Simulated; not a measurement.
Species: the bohrium ion Bh+. Configuration: [Rn] 5f14 6d4 7s2 (the NIST ground configuration).

All-electron calculation, Dirac Kohn-Sham, PBE, spin-unpolarised, spherical densities, finite nucleus; open shells are shared between the two j in proportion to 2j + 1; Fermi nuclear charge, rms radius 5.97 fm (estimated from 0.836 A^(1/3) + 0.57 fm). Program: a radial shooting solver on a logarithmic mesh with Libxc functionals.

Energy parts (eV):
total: -1137227.50
kinetic: 1547305.29
electron-nucleus: -3078191.91
Hartree: 411084.76
exchange-correlation: -17425.64

Orbitals (lengths in bohr, moments of r in powers of bohr; <r^-3> diverges for s and p1/2; r(max) is where P^2 peaks):
orbital	occ.	eigenvalue (eV)	<r^2>	<r^-3>	r(max)
1s1/2	2	-169256.4	0.0001652	-	0.005945
2s1/2	2	-33642.53	0.002367	-	0.03779
2p1/2	2	-32702.37	0.001554	-	0.02538
2p3/2	4	-24311.94	0.002704	62090	0.03652
3s1/2	2	-8896.151	0.01551	-	0.1081
3p1/2	2	-8444.024	0.01364	-	0.09875
3p3/2	4	-6436.893	0.01962	16500	0.1204
3d3/2	4	-5727.893	0.01443	2980	0.09142
3d5/2	6	-5365.588	0.01597	2063	0.09685
4s1/2	2	-2474.225	0.07005	-	0.2393
4p1/2	2	-2256.920	0.06836	-	0.2338
4p3/2	4	-1695.883	0.09293	4727	0.2739
4d3/2	4	-1356.002	0.08905	827.3	0.2601
4d5/2	6	-1261.131	0.09623	553.5	0.2707
4f5/2	6	-813.8576	0.08406	148.0	0.2230
4f7/2	8	-786.5113	0.08727	135.2	0.2275
5s1/2	2	-613.0854	0.2769	-	0.4805
5p1/2	2	-518.8777	0.2902	-	0.4868
5p3/2	4	-364.7381	0.3935	1290	0.5641
5d3/2	4	-227.2672	0.4568	199.5	0.5883
5d5/2	6	-204.9394	0.4961	130.5	0.6112
5f5/2	6	-47.5045	0.7950	23.08	0.6806
5f7/2	8	-43.4173	0.8397	20.56	0.6946
6s1/2	2	-106.2476	1.242	-	0.9782
6p1/2	2	-75.1083	1.471	-	1.040
6p3/2	4	-47.3108	2.193	214.8	1.244
6d3/2	1.6	-14.1507	4.514	17.47	1.581
6d5/2	2.4	-12.2920	5.221	10.49	1.682
7s1/2	2	-14.9549	8.164	-	2.365

The highest occupied level is 6d5/2 at -12.292 eV. For comparison, the ionisation energy in NIST's Atomic Spectra Database is 17.5 eV (semi-empirical). In exact Kohn-Sham theory the highest level is minus the ionisation energy, but local and semilocal functionals leave it too shallow, through self-interaction and a potential that decays too fast; potentials with the right tail come closer. The density falls to 0.001 e/bohr^3 at r = 4.39 bohr. The electron density at the nucleus is 2.244e+07 e/bohr^3.

Beside tabulated values, note that spin-unpolarised runs miss the spin-polarisation part of the exchange energy of open shells.

Cost: the run behind this took 0.18 s of wall time on one thread (processor not recorded).
